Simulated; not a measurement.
All-electron atom: No2+ in [Rn] 5f13 7s1 (not the ground configuration). Calculated with a radial shooting solver on a logarithmic mesh with Libxc functionals: Dirac Kohn-Sham, BLYP, spin-unpolarised, spherical densities, finite nucleus; open shells fill j = l - 1/2 first; Fermi nuclear charge, rms radius 5.9 fm (estimated from 0.836 A^(1/3) + 0.57 fm).

X-ray form factor f0, the Fourier transform of the density (f0(0) = 100):

sin(theta)/lambda (1/angstrom),f0 (electrons)
0.05,98.959
0.1,96.117
0.15,92.092
0.2,87.469
0.25,82.652
0.3,77.899
0.4,69.176
0.5,61.860
0.6,55.867
0.8,46.765
1,40.144
1.25,33.882
1.5,28.863
2,21.149

Run time: the calculation behind this took 0.26 s of wall time on one thread (processor not recorded).
